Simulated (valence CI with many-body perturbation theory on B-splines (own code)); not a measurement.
**Which ion has this spectrum?**

A relativistic CI+MBPT calculation for an atom or ion with 83 electrons gives these levels (eV):

```
   J  Parity       E      g
 5/2     odd   0.000   0.75
 7/2     odd   8.669   0.97
 5/2     odd   9.340   0.92
 3/2     odd   9.777   0.85
 1/2     odd  10.739  -0.08
 7/2    even  11.365   0.61
15/2     odd  11.530   0.99
 9/2     odd  11.588   1.01
11/2     odd  12.343   1.00
13/2     odd  12.765   0.99
 9/2    even  13.180   0.94
 7/2     odd  13.236   1.08
 9/2     odd  14.551   1.08
 3/2    even  14.653   0.58
```

The energies are calculated, and their last digits are not significant.

Which is it?
A. Lv33+
B. Og35+
C. Ts34+
D. Nh30+

A. Lv33+, ground level (5f5/2^5) J=5/2.

The run behind this took 40 min (wall time) on one thread of Arm Neoverse N1. The host was shared with other jobs.
